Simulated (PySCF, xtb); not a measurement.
Si(F)2(Cl)(vinyl) (C₂H₃ClF₂Si), SMILES C(=C)[Si](Cl)(F)F. The values are those of a single conformer.

Harmonic wavenumbers (cm⁻¹) from GFN2-xTB run with xtb at its own minimum, in rising order: 30, 126, 129, 169, 222, 249, 361, 495, 544, 730, 853, 865, 932, 1019, 1025, 1279, 1413, 1664, 3042, 3092, 3120.

Task: What does B3LYP-D3(BJ)/def2-SVP in PySCF give at its own minimum? (An estimate is asked for; the answer gives what the named calculation found.)

Result: 78, 151, 177, 223, 287, 316, 389, 526, 587, 730, 900, 959, 1015, 1017, 1032, 1278, 1422, 1669, 3128, 3153, 3223. Paired by order, the mean absolute difference is 43 cm⁻¹ and the zero-point energies are 30.5 and 31.8 kcal/mol.
